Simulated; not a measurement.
Two isomers of C5H9NO: A = `COC(C)(C)C#N`, B = `CN1CCCC1=O`.

Isolated molecules relaxed with PBE0-D4/def2-TZVP; ΔE leaves out vibrations. CBS: MP2 limit from def2 TZ/QZ plus the TZ coupled-cluster correction, frozen cores. Functionals use def2-TZVPP. B3LYP here is the variant with VWN-RPA as its local correlation; programs differ in this. One conformer a species, not always the lowest.

Which is lower in electronic energy at CCSD(T)/CBS, and by how much? (Estimate.)

Computed: B, by 25.9 kcal/mol.

Give E(B) − E(A) in kcal/mol with HF/def2-TZVPP, B2PLYP, B3LYP, MP2/def2-TZVPP, CCSD/def2-TZVPP, CCSD(T)/def2-SVP, CCSD(T)/def2-TZVPP. (Estimate.)

The program gave: HF/def2-TZVPP -25.0, B2PLYP -26.8, B3LYP -29.0, MP2/def2-TZVPP -25.2, CCSD/def2-TZVPP -24.7, CCSD(T)/def2-SVP -27.4, CCSD(T)/def2-TZVPP -24.6. None reverses the order clearly.

Does the order hold for the free energy at 298.15 K (harmonic terms from PBE0-D4)? (An estimate is asked.)

Computed: Yes: G(B) − G(A) = -22.2 kcal/mol, for one conformer each.

Largest T1 diagnostic: 0.013.

From PBE to PBE0 (25 % exact exchange), in def2-TZVPP and without D4, E(B) − E(A) moves by −1.7 kcal/mol. At CCSD(T), def2-SVP lies −1.5 kcal/mol from the extrapolated value and def2-TZVPP +1.3 kcal/mol.

Wall times of runs on species here (16 atoms): PBE0-D4/def2-TZVPP single point (2 runs), 2 to 6 s each; PBE0-D4/def2-TZVP vibrational analysis (2 runs), 2.8 to 3.4 min each. They ran on one NVIDIA H100 GPU, with 2 threads of AMD EPYC 7R13. The hosts and some GPUs were shared, so the times are rough. The program was a development build.
